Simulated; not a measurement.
`CC1=N[CH]1[SnH3]` + `OC(F)(F)F` → `FC(F)(F)[O][SnH3]` + `CC1=NC1`  (ligand exchange at the Sn–C bond)

Program: an electronic-structure code. Geometries: PBE0-D4/def2-TZVP. ΔE: electronic, gas phase. CCSD(T)/CBS is the MP2 limit (def2-TZVPP, def2-QZVPP) plus CCSD(T) − MP2 in def2-TZVPP, frozen cores. DFT in def2-TZVPP. B3LYP here is the variant with VWN-RPA as its local correlation; programs differ in this. def2 core potentials past Kr. For Sn outer-core shells are correlated without core-valence functions, which leaves a few kJ/mol of doubt a bond. One conformer a species, not always the lowest.

```tsv
level	ΔE (kJ/mol)	difference from CCSD(T)/CBS
revPBE-D4	-61.6	4.7
r2SCAN0-D4	-68.2	-1.9
B2PLYP	-70.6	-4.3
BLYP	-73.7	-7.4
B3LYP	-73.7	-7.4
r2SCANh	-69.7	-3.4
LC-ωPBE	-71.4	-5.1
HF/def2-SVP	-84.3	-18.0
MP2/def2-SVP	-68.6	-2.3
CCSD/def2-TZVPP	-65.7	0.6
CCSD(T)/CBS	-66.3	0
```

Question: What do rigid-rotor, harmonic-oscillator terms from PBE0-D4/def2-TZVP frequencies (298.15 K, 1 bar) make of the CCSD(T)/CBS value? (Estimate.)

Answer: The calculation gave: ΔZPE = +1.1 kJ/mol, ΔH = -65.6 kJ/mol, ΔS = -1 J/(mol·K), ΔG = -65.2 kJ/mol. Modes under 50 cm⁻¹ make the entropy rough.

Largest T1 diagnostic among the species: 0.013.

Leaving LDA and LC-ωPBE aside and taking each functional with its dispersion term where it has one, the values, not all of them listed here, spread over 14.7 kJ/mol, from B97M-V to PBE-D4. LDA lies +6.8 kJ/mol from PBE without D4. From BLYP to BHLYP (50 % exact exchange), in def2-TZVPP and without D4, ΔE moves by −3.9 kJ/mol. In def2-TZVPP, CCSD(T) changes the Hartree–Fock value by +21.0 kJ/mol (the triples alone add +2.8 kJ/mol) and MP2 changes it by +24.5 kJ/mol.

CCSD(T)/CBS has its own doubt, a few kJ/mol and more with outer-core shells, so smaller differences from it don't rank the levels.

Wall times of runs on species here (6 to 12 atoms): revPBE-D4/def2-TZVPP single point (4 runs), 1.3 to 2.2 s each; PBE-D4/def2-TZVPP single point (4 runs), 1.4 to 2.7 s each; r2SCAN0-D4/def2-TZVPP single point (4 runs), 2.5 to 6 s each; B97M-V/def2-TZVPP single point (4 runs), 3.9 to 8.5 s each; PBE0-D4/def2-TZVP relaxation (4 runs), 16 to 47 s each; PBE0-D4/def2-TZVP vibrational analysis (4 runs), 60 s to 2.8 min each. They ran on 2 to 4 threads of Arm Neoverse V1 or Intel Xeon 6975P-C (where recorded). Some hosts were shared with other jobs. The program was a development build.
